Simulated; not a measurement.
Reactions of C$_{2}$H$_{5}$NO$_{2}$Si, SMILES `N=C1OC([SiH3])O1`.

Computed with an electronic-structure code on PBE0-D4/def2-TZVP structures; ΔE is electronic, products minus reactants. CCSD(T)/CBS is the MP2 limit (def2-TZVPP, def2-QZVPP) plus CCSD(T) − MP2 in def2-TZVPP, frozen cores. This one scheme is used for every species. DFT in def2-TZVPP. Each species was taken in one conformer, which may not be the lowest.

```csv
reaction,ωB97M-V (eV),r2SCAN-D4 (eV),CCSD(T)/CBS(def2) (eV)
`N=C1OC([SiH3])O1` + `CCO` → `CCO[SiH3]` + `N=C1OCO1`,-1.13,-1.12,-1.13
`N=C1OC([SiH3])O1` + `NC(O)O` → `OC(O)N[SiH3]` + `N=C1OCO1`,-0.62,-0.60,-0.61
`N=C1OC([SiH3])O1` + `C[SiH](N)S` → `C[SiH](S)N[SiH3]` + `N=C1OCO1`,-0.81,-0.79,-0.82
`N=C1OC([SiH3])O1` + `BCBCl` → `BC([SiH3])BCl` + `N=C1OCO1`,-0.52,-0.54,-0.52
`N=C1OC([SiH3])O1` + `BNCC=C` → `BN([SiH3])CC=C` + `N=C1OCO1`,-0.57,-0.54,-0.59
`N=C1OC([SiH3])O1` + `C=CCl` → `[SiH3]/C=C/Cl` + `N=C1OCO1`,-0.27,-0.29,-0.28
```

Largest T1 diagnostic: 0.015, for `N=C1OC([SiH3])O1`.

Wall times of runs on species here: PBE0-D4/def2-TZVP vibrational analysis (9 runs), 15 s to 2.8 min each. They ran on 2 to 4 threads of various AMD EPYC, Arm Neoverse and Intel Xeon processors (where recorded). Some shared hosts; development build.
